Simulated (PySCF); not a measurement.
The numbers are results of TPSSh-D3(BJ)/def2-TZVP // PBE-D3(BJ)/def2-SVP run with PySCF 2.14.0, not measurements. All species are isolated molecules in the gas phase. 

Reference species: [W(Cl)6] (neutral, multiplicity 1).

| Property | Result |
|---|---|
| coordination number | 6 |
| HOMO–LUMO gap | 2.89 eV |
| charge on the central atom (Mulliken) | 1.09 e |
| LUMO | -5.63 eV |

Changed species: [W(Cl)3(CH3)3] (3 of 6 Cl replaced by CH3; the reference has 0 of 6 Cl replaced by CH3).

Problem. Predict the effect on the coordination number, HOMO–LUMO gap, charge on the central atom (Mulliken) and LUMO.

Solution. the coordination number is nearly the same; the HOMO–LUMO gap rises by 0.65 eV, to 3.54 eV; the charge on the central atom (Mulliken) falls by 0.14 e, to 0.95 e; the LUMO increases by 1.45 eV, to -4.18 eV.
